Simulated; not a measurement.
Input:

Input:
```yaml
crystal:
  periodic: [false, false, false]
  atoms:
    - {symbol: Sn, position_ang: [-0.00000000, -0.00000000, -0.26145457]}
    - {symbol: O, position_ang: [0.00000000, 0.00000000, 1.63409107]}
basis:
  gaussian:
    orbitals: def2-TZVPD
hamiltonian:
  xc: {name: wB97M-V}
total_charge: -1
magnetization: {spin_polarized: true, initial_magnetization: 1}
output: {forces: true}
```

Question: What final total energy does it print?

Answer: -289.50394 Eh (wB97M-V/def2-TZVPD). The basis has 96 functions.
